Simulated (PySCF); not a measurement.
The aim was a calculation of thioethanol (C2H6S), singlet, at a GFN2-xTB geometry with PySCF with MP2/6-31G.

The PySCF input:
```python
from pyscf import gto, scf, mp

mol = gto.Mole()
mol.atom = '''
C     1.52061639    0.69110205   -0.00537013
C     0.01160357    0.83116525    0.00317706
S    -0.76180616   -0.83788851    0.00077464
H    -2.02039087   -0.40414507    0.00913826
H    -0.33041049    1.34965505    0.89884698
H    -0.33986788    1.35660473   -0.88474809
H     1.98452811    1.67524859   -0.00399531
H     1.84618103    0.15106283   -0.89165625
'''
mol.basis = '6-31g'
mol.charge = 0
mol.spin = 0
mol.verbose = 4
mol.build()

mf = scf.RHF(mol)
mf.kernel()

pt = mp.MP2(mf)
pt.kernel()
print('E(MP2) = %.10f' % pt.e_tot)
mf.analyze()
```

It wrote (shortened):

```
Traceback (most recent call last):
  File "input.py", line 18, in <module>
  File "site-packages/pyscf/gto/mole.py", line 2604, in build
  File "site-packages/pyscf/gto/mole.py", line 2392, in nelec
RuntimeError: Electron number 33 and spin 0 are not consistent
Note mol.spin = 2S = Nalpha - Nbeta, not 2S+1
```

Q: What went wrong, and how is it mended?

A: The line of atom 8 (H) was lost. The program stops before any SCF cycle: `RuntimeError: Electron number 33 and spin 0 are not consistent`. Mend: put the missing hydrogen line back.
```diff
 mol.atom = '''
-C     1.52061639    0.69110205   -0.00537013
-C     0.01160357    0.83116525    0.00317706
-S    -0.76180616   -0.83788851    0.00077464
-H    -2.02039087   -0.40414507    0.00913826
-H    -0.33041049    1.34965505    0.89884698
-H    -0.33986788    1.35660473   -0.88474809
-H     1.98452811    1.67524859   -0.00399531
-H     1.84618103    0.15106283   -0.89165625
+    C     1.520616    0.691102   -0.005370
+    C     0.011604    0.831165    0.003177
+    S    -0.761806   -0.837889    0.000775
+    H    -2.020391   -0.404145    0.009138
+    H    -0.330410    1.349655    0.898847
+    H    -0.339868    1.356605   -0.884748
+    H     1.984528    1.675249   -0.003995
+    H     1.855539    0.144186    0.873179
+    H     1.846181    0.151063   -0.891656
 '''
```
The mended run converges to -476.91046 Eh.
